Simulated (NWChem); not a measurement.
```
                 SMILES  formula       geometry optimised at
-  --------------------  -------  --------------------------
A        [CH3][Mg][CH3]   C2H6Mg  B3LYP/6-31G* (spherical d)
B  [F][Ti]([F])([F])[I]    TiIF3               PBE0/def2-SVP
C  [F][Ge]([F])([F])[I]    GeIF3               PBE0/def2-SVP
D               FC(F)=C   C2H2F2  B3LYP/6-31G* (spherical d)
```

Q: Rank by vertical ionisation energy (ΔSCF), lowest first, as NWChem gives it at B3LYP/def2-SVP; def2 core potentials past Kr.

A: A (8.50 eV), D (10.45 eV), B (10.67 eV), C (11.31 eV)
